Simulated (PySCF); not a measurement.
Isomers of C10H11N, one GFN2-xTB conformer each. Single-point energies are computed at PBE0/pcSseg-1 (PySCF, gas phase, no added dispersion term), electronic only.

| SMILES | GFN2-xTB relative energy (kcal/mol) |
| --- | --- |
| C=C=C(C)n1cccc1C=C | 36.3 |
| C=CC(=C)Cc1ccccn1 | 21.5 |
| CCCc1cccc(C#N)c1 | 5.5 |
| C=C/C=C/C=C\n1cccc1 | 26.9 |
| Cc1cccc([C@H](C)C#N)c1 | 4.6 |
| C1=CCC(n2cccc2)=CC1 | 0.0 |

Conformers: `[CH2:1]=[C:2]=[C:3]([CH3:4])[n:5]1[cH:6][cH:7][cH:8][c:9]1[CH:10]=[CH2:11]` with C2–C3–N5–C6 -144°, C8–C9–C10–C11 17°; `[CH2:1]=[CH:2][C:3](=[CH2:4])[CH2:5][c:6]1[cH:7][cH:8][cH:9][cH:10][n:11]1` with C1–C2–C3–C4 180°, C2–C3–C5–C6 68°, C3–C5–C6–C7 59°; `[CH3:1][CH2:2][CH2:3][c:4]1[cH:5][cH:6][cH:7][c:8]([C:9]#[N:10])[cH:11]1` with C1–C2–C3–C4 180°, C2–C3–C4–C5 -89°; `[CH2:1]=[CH:2]/[CH:3]=[CH:4]/[CH:5]=[CH:6]\[n:7]1[cH:8][cH:9][cH:10][cH:11]1` with C1–C2–C3–C4 -179°, C3–C4–C5–C6 -174°, C5–C6–N7–C8 31°; `[CH3:1][c:2]1[cH:3][cH:4][cH:5][c:6]([C@H:7]([CH3:8])[C:9]#[N:10])[cH:11]1` with C5–C6–C7–C8 -103°; `[CH:1]1=[CH:2][CH2:3][C:4]([n:5]2[cH:6][cH:7][cH:8][cH:9]2)=[CH:10][CH2:11]1` with C3–C4–N5–C6 -158°, C1–C2–C3–C4 12°, C2–C3–C4–N5 167°, C4–C10–C11–C1 10°, C2–C1–C11–C10 -10°.

Task: What does PBE0/pcSseg-1 give for the same structures?

Result: 
```json
{"SMILES": "CCCc1cccc(C#N)c1", "PBE0/pcSseg-1 E (Eh)": "-441.84598", "PBE0/pcSseg-1 (kcal/mol)": "0.0", "GFN2-xTB (kcal/mol)": "5.5", "point group": "C1"}
{"SMILES": "Cc1cccc([C@H](C)C#N)c1", "PBE0/pcSseg-1 E (Eh)": "-441.84434", "PBE0/pcSseg-1 (kcal/mol)": "1.0", "GFN2-xTB (kcal/mol)": "4.6", "point group": "C1"}
{"SMILES": "C1=CCC(n2cccc2)=CC1", "PBE0/pcSseg-1 E (Eh)": "-441.81202", "PBE0/pcSseg-1 (kcal/mol)": "21.3", "GFN2-xTB (kcal/mol)": "0.0", "point group": "C1"}
{"SMILES": "C=CC(=C)Cc1ccccn1", "PBE0/pcSseg-1 E (Eh)": "-441.80842", "PBE0/pcSseg-1 (kcal/mol)": "23.6", "GFN2-xTB (kcal/mol)": "21.5", "point group": "C1"}
{"SMILES": "C=C/C=C/C=C\\n1cccc1", "PBE0/pcSseg-1 E (Eh)": "-441.78358", "PBE0/pcSseg-1 (kcal/mol)": "39.2", "GFN2-xTB (kcal/mol)": "26.9", "point group": "C1"}
{"SMILES": "C=C=C(C)n1cccc1C=C", "PBE0/pcSseg-1 E (Eh)": "-441.75426", "PBE0/pcSseg-1 (kcal/mol)": "57.6", "GFN2-xTB (kcal/mol)": "36.3", "point group": "C1"}
```

GFN2-xTB puts C1=CCC(n2cccc2)=CC1 lowest instead; measured from each level's own lowest isomer, the values differ by up to 21.3 kcal/mol (C=C=C(C)n1cccc1C=C: 36.3 against 57.6). As drawn, the lowest has a C≡N group, which the highest lacks; the highest has cumulated double bonds and a C=C bond outside aromatic rings, which the lowest lacks. Neighbours under 2.5 kcal/mol apart (CCCc1cccc(C#N)c1 and Cc1cccc([C@H](C)C#N)c1; C1=CCC(n2cccc2)=CC1 and C=CC(=C)Cc1ccccn1) can change places with a better method, another conformer or zero-point energy.

Task: Which frontier levels, dipoles and rotational constants go with these structures?

Result: 
```json
{"SMILES": "CCCc1cccc(C#N)c1", "HOMO (eV, PBE0/pcSseg-1)": "-7.61", "LUMO (eV)": "-1.48", "dipole (D)": "5.00", "A, B, C (MHz)": "2103, 598.8, 488.1"}
{"SMILES": "Cc1cccc([C@H](C)C#N)c1", "HOMO (eV, PBE0/pcSseg-1)": "-7.29", "LUMO (eV)": "-0.53", "dipole (D)": "3.88", "A, B, C (MHz)": "1791, 784.3, 644.3"}
{"SMILES": "C1=CCC(n2cccc2)=CC1", "HOMO (eV, PBE0/pcSseg-1)": "-6.13", "LUMO (eV)": "-0.20", "dipole (D)": "1.72", "A, B, C (MHz)": "3266, 693.8, 586.3"}
{"SMILES": "C=CC(=C)Cc1ccccn1", "HOMO (eV, PBE0/pcSseg-1)": "-6.73", "LUMO (eV)": "-0.93", "dipole (D)": "1.96", "A, B, C (MHz)": "2091, 802.4, 692.9"}
{"SMILES": "C=C/C=C/C=C\\n1cccc1", "HOMO (eV, PBE0/pcSseg-1)": "-5.94", "LUMO (eV)": "-1.59", "dipole (D)": "1.03", "A, B, C (MHz)": "3121, 456.6, 407.1"}
{"SMILES": "C=C=C(C)n1cccc1C=C", "HOMO (eV, PBE0/pcSseg-1)": "-5.68", "LUMO (eV)": "-0.57", "dipole (D)": "1.99", "A, B, C (MHz)": "1404, 1113, 666.3"}
```

Task: As an exercise, what shares would exp(−E/RT) give at 298.15 K from these electronic energies alone (no entropy, no degeneracies)?

Result: RT = 0.592 kcal/mol: CCCc1cccc(C#N)c1 85.1 %, Cc1cccc([C@H](C)C#N)c1 14.9 %, C1=CCC(n2cccc2)=CC1 under 0.1 %, C=CC(=C)Cc1ccccn1 under 0.1 %, C=C/C=C/C=C\n1cccc1 under 0.1 %, C=C=C(C)n1cccc1C=C under 0.1 %.

Timing: 6 timed runs behind this (PBE0/pcSseg-1 NMR shielding; inputs of 22 atoms) took 46 s to 2.8 min of wall time each (median 53 s), on one thread of various Arm Neoverse and Intel Xeon processors (where recorded). Some hosts were shared, so the times are rough.
